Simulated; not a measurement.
A set of 12 reactions (group exchange), with CCSD(T)/CBS values in kJ/mol:

| reaction | ΔE |
| --- | --- |
| `COB[SiH3]` + CH₃SH → `COBCS` + SiH₄ | -32.5 |
| `[SiH3][SnH2][SiH3]` + `ClC1=NCO1` → `[SiH3]C1=NCO1` + `[SiH3][SnH2][Cl]` | -109.5 |
| `C#C[SiH2][SiH2]C` + `[CH3][AlH][SH]` → `C[SiH2][CH2][AlH][SH]` + `C#C[SiH3]` | -11.7 |
| `[BH]1[NH][SnH2]1` + `CF` → `[CH3][SnH]1[BH][NH]1` + H–F | -89.3 |
| `[SiH3]N[SiH]1CO1` + `FCCl` → `F[C@H](Cl)[Si@@H]1CO1` + `N[SiH3]` | 109.3 |
| `CBC(O)(F)F` + `FCCl` → `CBC(F)Cl` + `OC(F)F` | -30.5 |
| `[NH2][GeH]` + `CC(Cl)CF` → `[NH2][Ge][F]` + `CC(C)Cl` | -210.0 |
| `[SiH3]OC[TeH]` + `C=NCC` → `C=NC[TeH]` + `CCO[SiH3]` | -9.0 |
| `N=[CH][GaH][OH]` + `F[SiH3]` → `[OH][GaH][SiH2]F` + `C=N` | -24.6 |
| `C[O][GeH]([CH3])[SeH]` + `FC1O[SiH2]1` → `FC1([SeH])O[SiH2]1` + `C[O][GeH2][CH3]` | 112.5 |
| `CCCCSC` + `CC` → `CCCSC` + `CCC` | 0.2 |
| `CC(F)Cl` + BH₃ → `BC(F)Cl` + CH₄ | -39.2 |

Gas-phase electronic energies from the program, PBE0-D4/def2-TZVP geometries. CCSD(T)/CBS adds triple-zeta CCSD(T) − MP2 to the extrapolated MP2 energy (def2 sets, frozen cores). This one scheme is used for every species. Functionals use def2-TZVPP. B3LYP here is the variant with VWN-RPA as its local correlation; programs differ in this. Elements past krypton have def2 core potentials. For Ga, Ge, Se, Sn, Te outer-core shells are correlated without core-valence functions, which leaves a few kJ/mol of doubt a bond. Scalar relativity is left out up to krypton. One conformer a species, not always the lowest. Close contacts that the SMILES don't draw, and that count in the energies: Cl···B 2.39 Å in `CBC(F)Cl`; Cl···B 2.15 Å in `BC(F)Cl`.

Q: Give the mean, mean absolute and largest difference (level minus CCSD(T)/CBS, kJ/mol) for: PBE-D4, B3LYP-D4, ωB97X-V, ωB97M-V, PBE, r2SCAN, HF/def2-TZVPP, MP2/def2-TZVPP, CCSD/def2-TZVPP, CCSD(T)/def2-TZVPP, HF/def2-QZVPP, MP2/def2-QZVPP, MP2/CBS(def2), CCSD/CBS(def2). (An estimate is asked.)

A: the program gave:
| level | mean | mean absolute | largest |
| --- | --- | --- | --- |
| PBE-D4 | 0.3 | 10.4 | -24.0 |
| B3LYP-D4 | 1.3 | 3.9 | 21.5 |
| ωB97X-V | 2.7 | 4.1 | 21.5 |
| ωB97M-V | 0.3 | 3.4 | 16.7 |
| PBE | 0.9 | 11.3 | -24.2 |
| r2SCAN | 0.2 | 6.2 | 18.2 |
| HF/def2-TZVPP | 7.4 | 11.6 | 39.3 |
| MP2/def2-TZVPP | -1.2 | 4.8 | 8.7 |
| CCSD/def2-TZVPP | 2.8 | 2.9 | 11.2 |
| CCSD(T)/def2-TZVPP | 1.7 | 2.5 | 7.6 |
| HF/def2-QZVPP | 7.1 | 11.8 | 39.0 |
| MP2/def2-QZVPP | -2.3 | 4.8 | -11.4 |
| MP2/CBS(def2) | -2.9 | 4.7 | -13.8 |
| CCSD/CBS(def2) | 1.1 | 2.0 | 6.3 |

The largest T1 diagnostic in the set is 0.016, for `[BH]1[NH][SnH2]1` (customary mark 0.02).

CCSD(T)/CBS is a level of theory with its own doubt, and the functionals carry their triple-zeta basis error, so these figures describe this set and don't rank the functionals.

Wall times of runs on species here (2 to 18 atoms): PBE-D4/def2-TZVPP single point (47 runs), 0.2 to 12 s each on 2 to 4 threads, plus one NVIDIA H100 GPU for 2 of the runs; B97M-V/def2-TZVPP single point (36 runs), 0.45 to 15 s each on 2 to 4 threads, plus one NVIDIA H100 GPU for one of the runs; PBE0-D4/def2-TZVP relaxation (46 runs), 0.76 s to 3.1 min each on 2 to 4 threads, plus one NVIDIA H100 GPU for 2 of the runs; PBE0-D4/def2-TZVP vibrational analysis (35 runs), 1.2 s to 4.7 min each on 2 to 4 threads. They ran on various AMD EPYC, Arm Neoverse and Intel Xeon processors (where recorded). Some hosts and some GPUs were shared, so the times are rough. The program was a development build.
